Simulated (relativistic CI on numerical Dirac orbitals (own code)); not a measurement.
## What each ingredient does to the levels of Fm⁷⁷⁺

Base calculation: Dirac-Coulomb-Breit CI, separate exchange-only KLI orbitals for each configuration, model QED, unscaled Slater integrals.

CI space (outside the closed core [Ne]): 3s²3p⁶3d⁵, 3s²3p⁵3d⁶, 3s²3p⁴3d⁷, 3s3p⁶3d⁶, 3p⁶3d⁷, 3s3p⁵3d⁷, 3s²3p⁶3d⁴4s, 3s²3p⁶3d⁴4p, 3s²3p⁴3d⁶4s, 3s²3p⁵3d⁵4s, 3s²3p⁶3d⁴4f, 3s²3p⁶3d³4s², 3s3p⁶3d⁵4s. Levels of other configurations are missing.

Variants: (1) valence Slater integrals scaled by 0.9; (2) QED terms removed. Shifts of the energy above 3s²3p⁶3d⁵ ²D5/2, in eV, for the lowest level and the first level of each name with at least 55 % of one term (blank where a level changes its place among those of its configuration and J or its character, or is not in the variant):

```json
{"Level": "3s²3p⁶3d⁵ ²D5/2", "Base": "0.00", "Δ(1)": "0.00", "Δ(2)": "0.00"}
{"Level": "3s²3p⁶3d⁵ ²D3/2", "Base": "344.88", "Δ(1)": "-4.61", "Δ(2)": "-0.64"}
{"Level": "3s²3p⁶3d⁵ ⁴G9/2", "Base": "579.71", "Δ(1)": "+0.41", "Δ(2)": "-1.27"}
{"Level": "3s²3p⁶3d⁵ ²I13/2", "Base": "581.57", "Δ(1)": "-0.37", "Δ(2)": "-1.27"}
{"Level": "3s²3p⁶3d⁵ ⁴D1/2", "Base": "590.61", "Δ(1)": "-0.04", "Δ(2)": "-1.27"}
{"Level": "3s²3p⁶3d⁵ ²G7/2", "Base": "602.22", "Δ(1)": "-1.75", "Δ(2)": "-1.27"}
{"Level": "3s²3p⁶3d⁵ ⁴F5/2", "Base": "607.60", "Δ(1)": "-1.79", "Δ(2)": "-1.27"}
{"Level": "3s²3p⁶3d⁵ ²P3/2", "Base": "653.95", "Δ(1)": "-6.29", "Δ(2)": "-1.26"}
{"Level": "3s²3p⁵3d⁶ ⁴H°13/2", "Base": "1040.95", "Δ(1)": "+4.17", "Δ(2)": "+2.08"}
{"Level": "3s²3p⁵3d⁶ ⁴I°15/2", "Base": "1051.29", "Δ(1)": "+2.79", "Δ(2)": "+2.08"}
```

At this charge energies of transitions that change n are usually good to better than 1 %, and those within a shell (Δn = 0) to a few per cent.

Ionisation energy from the two ground configurations alone: base 10156 eV. The NIST ASD value (theoretical) is 10160 eV.

LS names give the leading component of a level, which can be under half, so a name can repeat, a term be missing and a line seem to break the LS rules.

Cost: 3 timed runs behind this took 0.83 to 0.97 s of wall time each, on one thread (processor not recorded).
